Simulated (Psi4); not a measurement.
C3H3, charge -1, singlet, at a GFN2-xTB geometry (a gas-phase anion, which may not be bound at this level); HF/pcseg-1 (Psi4 1.11).

A correct input:

The Psi4 input:
```
memory 2 GB

molecule mol {
-1 1
  C     0.001792   -0.000830    0.348052
  C     0.008117   -0.003758    1.576479
  C    -0.005887    0.002725   -1.143303
  H     0.039631    1.028479   -1.560260
  H     0.855571   -0.549931   -1.568224
  H    -0.919337   -0.467375   -1.558888
}

set basis pcseg-1
set reference rhf

energy('scf')
print_variables()
```

It converges to -115.20468 Eh.

Edit:
```diff
 -1 1
-  C     0.001792   -0.000830    0.348052
-  C     0.008117   -0.003758    1.576479
-  C    -0.005887    0.002725   -1.143303
-  H     0.039631    1.028479   -1.560260
-  H     0.855571   -0.549931   -1.568224
-  H    -0.919337   -0.467375   -1.558888
+C     0.00179213   -0.00082963    0.34805219
+C     0.00811735   -0.00375776    1.57647903
+C    -0.00588691    0.00272522   -1.14330257
+H     0.03963094    1.02847941   -1.56026013
+H     0.85557099   -0.54993143   -1.56822380
+H    -0.91933737   -0.46737496
 }
```

Task: What happens when this is run?

Result: The z coordinate of atom 6 was lost. The program stops before any SCF cycle: `qcelemental.exceptions.MoleculeFormatError: Unprocessable Molecule remnants under [psi4, xyz, xyz+, psi4+]:`.

Edit:
```diff
-energy('scf')
+enrgy('scf')
 print_variables()
```

Task: What happens when this is run?

Result: The driver's name is misspelt. The program stops before any SCF cycle: `NameError: name 'enrgy' is not defined`.

Edit:
```diff
-set basis pcseg-1
+set basis pseg-1
 set reference rhf
```

Task: Predict the outcome of the edited job.

Result: The basis name is misspelt as pseg-1. The program stops before any SCF cycle: `psi4.driver.qcdb.exceptions.BasisSetNotFound: BasisSet::construct: Unable to find a basis set for atom 1 for key BASIS among:`.

Edit:
```diff
 -1 1
-  C     0.001792   -0.000830    0.348052
-  C     0.008117   -0.003758    1.576479
-  C    -0.005887    0.002725   -1.143303
-  H     0.039631    1.028479   -1.560260
-  H     0.855571   -0.549931   -1.568224
-  H    -0.919337   -0.467375   -1.558888
+C     0.00179213   -0.00082963    0.34805219
+C     0.00811735   -0.00375776    1.57647903
+C    -0.00588691    0.00272522   -1.14330257
+H     0.03963094    1.02847941   -1.56026013
+H     0.85557099   -0.54993143   -1.56822380
+H    -0.91933737   -0.46737496   -1.55888795
+H    -0.91933737   -0.46737496   -1.55888795
 }
```

Task: What happens when this is run?

Result: The line of atom 6 was pasted twice. The program stops before any SCF cycle: `qcelemental.exceptions.ValidationError: Following atoms are too close: [(5, np.int64(6), np.float64(0.0))]`.
